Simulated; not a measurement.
C₇H₇, charge +1, singlet, geometry from GFN2-xTB (a state made from the parent by changing its charge); the program with SVWN5/6-31G*.

Input for the program:
Input:
```yaml
crystal:
  periodic: [false, false, false]
  atoms:
    - {symbol: C, position_ang: [1.51137813, -0.14909536, -0.27578870]}
    - {symbol: C, position_ang: [1.08751345, -0.12275180, 0.99391285]}
    - {symbol: C, position_ang: [-0.39684115, 0.27035426, 0.96309709]}
    - {symbol: C, position_ang: [-1.20874322, -0.81598068, 0.24234609]}
    - {symbol: C, position_ang: [-0.78544150, -0.84249419, -1.02753972]}
    - {symbol: C, position_ang: [0.23551374, 0.19745139, -0.90168838]}
    - {symbol: C, position_ang: [-0.33422105, 1.35061802, -0.22463752]}
    - {symbol: H, position_ang: [2.43262325, -0.45827011, -0.72585089]}
    - {symbol: H, position_ang: [1.62071060, -0.41132264, 1.88118016]}
    - {symbol: H, position_ang: [-0.81607745, 0.65286790, 1.89116455]}
    - {symbol: H, position_ang: [-1.90479232, -1.47565506, 0.72728006]}
    - {symbol: H, position_ang: [-1.00017235, -1.49461464, -1.84940781]}
    - {symbol: H, position_ang: [-1.31926336, 1.67993488, -0.54152157]}
    - {symbol: H, position_ang: [0.33202123, 2.17844977, -0.00105472]}
basis:
  gaussian:
    orbitals: 6-31G*
hamiltonian:
  xc: {name: SVWN5}
total_charge: 1
```

What the program printed (banner, timings and long lists left out):

```
Functional definition: SVWN5
1449 factors; their error is unknown
mean field evaluation 1: about -7277.3188 eV, gradient 8.0e1 eV
mean field evaluation 2: about -7257.4583 eV, gradient 1.2e2 eV
mean field evaluation 4: about -7292.9531 eV, gradient 1.6e1 eV
mean field evaluation 8: about -7293.6393 eV, gradient 2.2e-1 eV
mean field evaluation 16: about -7293.5060 eV, gradient 3.1e-4 eV
mean field -7293.50602912 eV, -268.0314028542 hartree, gradient 1.9e-5 eV, S^2 0.000000; 0 other end points of the search recorded, 0 dependent functions left out
reference -7293.50605196 eV, -268.0314036934 hartree; 24, 24 occupied and 95, 95 virtual orbitals, 1449 factors
Total energy: -7293.50605196 eV, -268.0314036934 hartree
```
